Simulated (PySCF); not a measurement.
Field gradients from PBE0/pcSseg-1 densities (PySCF, non-relativistic) at PBE0-D3(BJ)/def2-SVP geometries, isolated species, one conformer each; χzz is the principal value of largest magnitude, with Q(14N) = 0.02044 b, Q(73Ge) = −0.196 b, Q(11B) = 0.04059 b. With so small a basis the couplings can be 20 % off.

Question: Rank these 14N sites by the size of the quadrupole coupling, smallest first.
A. N6 (pyridine-type nitrogen) in `[CH2:1]=[CH:2][c:3]1[cH:4][cH:5][n:6][n:7]1[CH:8]1[CH2:9][CH2:10]1`
B. The nitrogen bonded to 2 C and Ge of `C[CH](C)[GeH2][N](C)C`
C. N2 (boron-bound nitrogen) in `[CH3:1][NH:2][BH:3][NH2:4]`
D. The pyridine-type nitrogen of `Fc1cccnc1`
E. The nitrogen bonded to B and 2 C of `ClB(Cl)[BH2-][n+]1ccccc1`
F. The pyridine-type nitrogen of `Fc1ccncc1`

Answer: E (2.302 MHz), C (4.371 MHz), A (4.913 MHz), F (5.322 MHz), D (5.594 MHz), B (5.827 MHz).

Question: Rank these 73Ge sites by the size of the quadrupole coupling, smallest first.
A. The germanium bonded to B, C and 2 H of `C[C](C)(C)[GeH2][B](F)F`
B. The germanium bonded to N and 3 H of `CCCC[N](C)[GeH3]`
C. The germanium bonded to C, N and 2 H of `C[CH](C)[GeH2][N](C)C`
D. The germanium bonded to N and 3 H of `CCCCC[NH][GeH3]`

Answer: A (6.290 MHz), D (28.01 MHz), B (32.16 MHz), C (34.31 MHz).

Question: Rank these 11B sites by the size of the quadrupole coupling, smallest first.
A. The three-coordinate boron of `C[C](C)(C)[GeH2][B](F)F`
B. B4 (four-coordinate boron) in `[Cl:1][B:2]([Cl:3])[BH2-:4][n+:5]1[cH:6][cH:7][cH:8][cH:9][cH:10]1`
C. The three-coordinate boron of `CNBN`

Answer: B (2.043 MHz), C (3.085 MHz), A (3.438 MHz).

All sites together:

```
nucleus                                                                                               site  Vzz (au)     η  χzz (MHz)
    14N                                                            the pyridine-type nitrogen of Fc1ccncc1    -1.108  0.30     -5.322
    14N                                       the nitrogen bonded to B and 2 C of ClB(Cl)[BH2-][n+]1ccccc1    -0.479  0.11     -2.302
    14N                                            N2 (boron-bound nitrogen) in [CH3:1][NH:2][BH:3][NH2:4]    -0.910  0.53     -4.371
    14N                                         the nitrogen bonded to 2 C and Ge of C[CH](C)[GeH2][N](C)C    -1.213  0.21     -5.827
    14N                                                            the pyridine-type nitrogen of Fc1cccnc1    -1.165  0.37     -5.594
    14N  N6 (pyridine-type nitrogen) in [CH2:1]=[CH:2][c:3]1[cH:4][cH:5][n:6][n:7]1[CH:8]1[CH2:9][CH2:10]1    -1.023  0.58     -4.913
   73Ge                                              the germanium bonded to N and 3 H of CCCC[N](C)[GeH3]     0.698  0.12     -32.16
   73Ge                                    the germanium bonded to B, C and 2 H of C[C](C)(C)[GeH2][B](F)F    -0.137  0.72      6.290
   73Ge                                      the germanium bonded to C, N and 2 H of C[CH](C)[GeH2][N](C)C     0.745  0.32     -34.31
   73Ge                                               the germanium bonded to N and 3 H of CCCCC[NH][GeH3]     0.608  0.09     -28.01
    11B                                                                 the three-coordinate boron of CNBN     0.323  0.05      3.085
    11B   B4 (four-coordinate boron) in [Cl:1][B:2]([Cl:3])[BH2-:4][n+:5]1[cH:6][cH:7][cH:8][cH:9][cH:10]1     0.214  0.16      2.043
    11B                                              the three-coordinate boron of C[C](C)(C)[GeH2][B](F)F     0.360  0.47      3.438
```

Cost: 9 timed runs behind this (PBE0/pcSseg-1 NMR shielding; inputs of 11 to 22 atoms) took 6.3 to 98 s of wall time each (median 49 s), on one thread of Arm Neoverse N1 or Arm Neoverse V1 (where recorded). Some hosts were shared with other jobs.
